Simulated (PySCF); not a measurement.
Molecule: allyl acetate (SMILES C=CCOC(C)=O).

Atoms are numbered as in `[CH2:1]=[CH:2][CH2:3][O:4][C:5]([CH3:6])=[O:7]`; H(Xn) means a hydrogen on atom n. Ha(C1) is cis to C3; Hb(C1) is trans to C3.

Geometry PBE0-D3(BJ)/def2-SVP throughout; GIAO in PySCF 2.14.0 with density-fitted response routines, gas phase, one conformer, non-relativistic; equivalent atoms averaged; basis pcSseg-1.

For orientation, wB97X-D gives these shifts δ (against TMS at the same level): C5 174.6, C2 140.8, C1 133.4, C3 65.2, C6 22.5, Ha(C1) 5.81, Hb(C1) 5.62, H(C3) 4.40, H(C6) 1.96 ppm.

A run gave: C5 169.5, C2 139.4, C1 130.3, C3 67.2, C6 21.1, Ha(C1) 5.71, Hb(C1) 5.55, H(C3) 4.51, H(C6) 1.93 ppm (shifts δ (against TMS at the same level)).

Which functional was used in that run?
A. PBE0
B. mPW1PW91
C. PBE
D. KT2

Answers

C. C5 tells them apart best: PBE gives 169.5, PBE0 gives 173.4, mPW1PW91 gives 173.6, KT2 gives 162.5 ppm.

Time and hardware: 5 timed runs behind this (inputs of 15 atoms) took 13 to 22 s of wall time each (median 21 s), on one thread (processor not recorded).
